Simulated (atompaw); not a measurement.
**Cutoff test, Si (Z = 14), PAW (atompaw)**

atompaw 4.2.0.5 input, output lines left out:

```
Si 14
GGA-PBE scalarrelativistic loggrid 1500 logderivrange -3 5 201
3 3 0 0 0 0
3 1 2
0 0 0
c
c
v
c
v
1
1.65 1.45 1.35 0.90
y
1.3
n
y
1
n
custom rrkj gramschmidtortho sinc
bessel
1.65
1.65
1.65
1.60
```

The pseudo-atom Hamiltonian at the reference potential is diagonalised in spherical Bessel functions j_l(qr) that vanish at 20 bohr, with q² up to the cutoff. All-electron valence levels (Ry): 3s -0.7947, 3p -0.3000.

**Question.** How do the lowest levels (Ry) of each channel move with the cutoff, and are there ghosts?

**Answer.**

```csv
cutoff (Ry),s #1,p #1,p #2,d #1,d #2,f #1,Σ f·Δε (mRy)
8,-0.7834,-0.2994,0.0245,0.0552,0.1338,0.1092,23.8
10,-0.7900,-0.2995,0.0245,0.0552,0.1336,0.1092,10.5
12,-0.7933,-0.2996,0.0245,0.0552,0.1336,0.1092,3.9
15,-0.7944,-0.2998,0.0244,0.0552,0.1335,0.1092,1.2
18,-0.7945,-0.2999,0.0244,0.0551,0.1335,0.1092,0.6
21,-0.7946,-0.2999,0.0244,0.0551,0.1335,0.1092,0.5
25,-0.7946,-0.2999,0.0244,0.0551,0.1335,0.1092,0.4
400,-0.7948,-0.3000,0.0244,0.0551,0.1335,0.1092,0.0
```

Result: no extra level below or beside the all-electron valence levels (s, p, d, f tested); 10 mRy is reached at 12 Ry and 1 mRy at 18 Ry.

Run time: the atompaw run behind this took 1.2 s of wall time on one thread (processor not recorded).
